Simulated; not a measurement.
Reactions of B₂H₆OSi, SMILES `B[SiH](B)O`.

Gas-phase electronic energies from the program, PBE0-D4/def2-TZVP geometries. CCSD(T)/CBS adds triple-zeta CCSD(T) − MP2 to the extrapolated MP2 energy (def2 sets, frozen cores). This one scheme is used for every species. DFT in def2-TZVPP. Elements past krypton have def2 core potentials. For As, Sn outer-core shells are correlated without core-valence functions, which leaves a few kJ/mol of doubt a bond. Scalar relativity is left out up to krypton. Each species was taken in one conformer, which may not be the lowest.

| reaction | HF/CBS(def2) (kJ/mol) | ωB97M-V (kJ/mol) | PBE0-D4 (kJ/mol) | CCSD(T)/CBS(def2) (kJ/mol) |
| --- | --- | --- | --- | --- |
| `B[SiH](B)O` + `C[SiH2][SiH]1[CH2][AlH]1` → `B[SiH](B)[SiH2]C` + `O[SiH]1[CH2][AlH]1` | 9 | -12 | -15 | -10 |
| `B[SiH](B)O` + `[SiH3]CS` → `B[SiH](O)[SiH3]` + `BCS` | -25 | -27 | -34 | -26 |
| `B[SiH](B)O` + `[AsH3]` → `B[AsH2]` + `B[SiH2]O` | -45 | -40 | -37 | -43 |
| `B[SiH](B)O` + `C[SiH3]` → `B[SiH](B)[SiH2]C` + H₂O | 106 | 63 | 39 | 54 |
| `B[SiH](B)O` + `C[O][SnH]([Cl])[O]C` → `B[SiH](O)OC` + `[BH2][SnH]([Cl])[O]C` | -118 | -103 | -94 | -97 |
| `B[SiH](B)O` + `BN` → `BNB` + `B[SiH2]O` | -139 | -124 | -113 | -121 |
| `B[SiH](B)O` + `C=CCN[SiH3]` → `BN([SiH3])CC=C` + `B[SiH2]O` | -159 | -168 | -158 | -166 |
| `B[SiH](B)O` + `CSC=N` → `B[SiH2]B` + `N=CSCO` | 176 | 164 | 156 | 165 |
| `B[SiH](B)O` + `[CH3][Al]([CH3])[NH2]` → `B[NH][Al]([CH3])[CH3]` + `B[SiH2]O` | -159 | -156 | -146 | -151 |
| `B[SiH](B)O` + `BNCC` → `BN(B)CC` + `B[SiH2]O` | -128 | -121 | -108 | -119 |

Largest T1 diagnostic: 0.015, for `B[SiH2]B`.

Wall times of runs on species here (3 to 16 atoms): PBE0-D4/def2-TZVPP single point (26 runs), 0.2 to 7 s each on 2 to 4 threads, plus one NVIDIA H100 GPU for one of the runs; PBE0-D4/def2-TZVP vibrational analysis (20 runs), 0.8 s to 4.2 min each on 2 to 4 threads. They ran on various AMD EPYC, Arm Neoverse and Intel Xeon processors (where recorded). Some hosts and some GPUs were shared, and the program was a development build.
